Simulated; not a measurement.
A geometry optimisation was started from the structure below. CH6Cl2Si2 (intended: SMILES ClC[SiH2][SiH2]Cl), force-field geometry of the drawing.

```xyz
11

Cl    -1.3454     0.8034     2.0032
C     -1.5480     0.6058     0.2475
Si    -0.3918    -0.7201    -0.3814
Si     1.7298    -0.0322    -0.2339
Cl     2.2709     0.1762     1.7778
H     -2.5951     0.3095     0.0322
H     -1.3242     1.5648    -0.2634
H     -0.7018    -0.9922    -1.7925
H     -0.5721    -1.9511     0.4022
H      1.8709     1.2608    -0.9195
H      2.6068    -1.0249    -0.8721
```
Charge 0, spin multiplicity 1.

Method: PBE0/def2-TZVP, restricted as run.

After 16 energy evaluations the energy has fallen by 15.15 kJ/mol and the intended bonds are there. The end point (C1): minimum.

Final geometry:
```xyz
11

Cl    -1.2897     1.1631     1.8219
C     -1.6390     0.6037     0.1632
Si    -0.4219    -0.7536    -0.3333
Si     1.8015    -0.0153    -0.1769
Cl     2.5417    -0.2644     1.7290
H     -2.6685     0.2443     0.1466
H     -1.5676     1.4686    -0.4970
H     -0.7032    -1.1217    -1.7521
H     -0.6302    -1.9469     0.5264
H      1.9116     1.4228    -0.5326
H      2.6655    -0.8006    -1.0953
```

Another start of this set ends 4.41 kJ/mol lower at this level (same bonds; that end against this one: another conformation, C–Si–Si–Cl torsions 53° against 86°; C1). Bonds are judged by distance (1.2 times the sum of covalent radii, 1.32 for bridging hydrogen, 1.5 where pieces are held stiffly; atoms across a flat four-ring of two O, N, S or halogen bridges, and doubly bridged s-block atoms, are not joined).
